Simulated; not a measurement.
Values are calculated unless marked as measured or tabulated.
Species: Np61+. Configuration: [Ar] 3d10 4s2 4p2 (the NIST ground configuration).

Level of theory: Dirac Kohn-Sham, exchange-only PBE, spin-unpolarised, spherical densities, finite nucleus; open shells fill j = l - 1/2 first; Fermi nuclear charge, rms radius 5.7436 fm (a radial shooting solver on a logarithmic mesh with Libxc functionals).

Energy parts (eV):
| part | energy |
|---|---|
| total | -700030.43 |
| kinetic | 879422.90 |
| electron-nucleus | -1684849.09 |
| Hartree | 114641.46 |
| exchange | -9245.70 |

Orbitals (lengths in bohr, moments of r in powers of bohr; r(90%) holds 90 % of the orbital's charge):
| orbital | occ. | eigenvalue (eV) | r(90%) | <1/r> | <r> | small-component weight |
|---|---|---|---|---|---|---|
| 1s1/2 | 2 | -122452.3 | 0.0249 | 124.8 | 0.01344 | 1.30e-01 |
| 2s1/2 | 2 | -25933.74 | 0.0879 | 31.71 | 0.05552 | 3.09e-02 |
| 2p1/2 | 2 | -25186.52 | 0.0760 | 31.69 | 0.04485 | 3.11e-02 |
| 2p3/2 | 4 | -21132.05 | 0.0896 | 23.12 | 0.05516 | 2.62e-02 |
| 3s1/2 | 2 | -9124.687 | 0.210 | 11.75 | 0.1424 | 1.10e-02 |
| 3p1/2 | 2 | -8791.526 | 0.202 | 11.66 | 0.1334 | 1.09e-02 |
| 3p3/2 | 4 | -7815.688 | 0.225 | 9.394 | 0.1507 | 9.58e-03 |
| 3d3/2 | 4 | -7301.307 | 0.200 | 9.271 | 0.1295 | 9.41e-03 |
| 3d5/2 | 6 | -7100.938 | 0.207 | 8.820 | 0.1346 | 9.07e-03 |
| 4s1/2 | 2 | -4475.336 | 0.400 | 5.685 | 0.2823 | 5.05e-03 |
| 4p1/2 | 2 | -4327.772 | 0.397 | 5.612 | 0.2767 | 4.98e-03 |
| 4p3/2 | 0 | -3988.200 | 0.430 | 4.817 | 0.3011 | 4.54e-03 |

The highest occupied level is 4p1/2 at -4327.8 eV. Summed over all electrons, <r^2> = 0.7803 bohr^2, which gives a Langevin (diamagnetic) susceptibility term of -0.618 x 10^-6 cm^3/mol. The density falls to 0.001 e/bohr^3 at r = 0.72 bohr. For comparison, the ionisation energy in NIST's Atomic Spectra Database is 4353 eV (theoretical). In exact Kohn-Sham theory the highest level is minus the ionisation energy; the functional's error, spin-orbit coupling or QED terms that a run lacks, the filling of open shells and the uncertainty of a tabulated value can all part the two.

Beside tabulated values, note that spin-unpolarised runs miss the spin-polarisation part of the exchange energy of open shells.

Timing: the calculation behind this took 0.07 s on one thread (processor not recorded).
